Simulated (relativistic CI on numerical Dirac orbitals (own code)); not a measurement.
## One change at a time: Fm LXIII

Base calculation: Dirac-Coulomb-Breit CI, orbitals from a KLI potential per configuration, model QED (radiative potential, 1s self-energy scaled to tabulated hydrogen-like ionisation energies), unscaled Slater integrals.

CI space (outside the closed core [Ar] 3d10): 4s²4p⁶4d², 4s²4p⁶4d4f, 4s²4p⁵4d³, 4s²4p⁵4d²4f, 4s4p⁶4d³, 4s4p⁶4d²4f, 4s²4p⁶4f5s, 4s²4p⁶4d5s, 4s²4p⁶4d5p, 4s²4p⁶4f², 4s²4p⁵4f³, 4s4p⁶4f³, 4s²4p⁶4f5p, 4s²4p⁵4f²5p, 4s4p⁶4f²5p. Double excitations out of closed p, d and f shells are left out; levels of such configurations are missing from the list, as are those of other unlisted configurations, and high levels can miss mixing partners.

Variants: (1) configuration mixing switched off; (2) only the first 3 configurations. Shifts of the energy above 4s²4p⁶4d² ³F2, in eV, for the lowest level and the first level of each name with at least 55 % of one term (blank where a level changes its place among those of its configuration and J or its character, or is not in the variant):

```csv
Level,Base,Δ(1),Δ(2)
4s²4p⁶4d² ³F2,0.000,0.000,0.000
4s²4p⁶4d² ³P0,14.430,+0.176,+0.176
4s²4p⁶4d² ³F3,89.417,+0.002,+0.002
4s²4p⁶4d² ³P1,98.032,+0.377,+0.377
4s²4p⁶4d² ¹G4,98.159,+0.243,+0.243
4s²4p⁶4d² ³F4,183.782,+0.124,+0.124
4s²4p⁶4d² ¹S0,203.885,-0.261,-0.261
4s²4p⁶4d4f ³H°4,394.335,-2.669,-3.402
4s²4p⁵4d³ ³P°1,444.676,-3.399,-3.467
4s²4p⁵4d³ ³I°7,445.288,-3.059,-3.059
```

At this charge energies of transitions that change n are usually good to better than 1 %, and those within a shell (Δn = 0) to a few per cent.

Ionisation energy from the two ground configurations alone: base 4160.59 eV. The NIST ASD value (theoretical) is 4160 eV.

LS names give the leading component of a level, which can be under half, so a name can repeat, a term be missing and a line seem to break the LS rules.

Cost: 3 timed runs behind this needed 0.37 to 2 s of wall time each, on one thread of AMD EPYC 7R43 (Zen 3). The hosts were shared, so the times are rough.
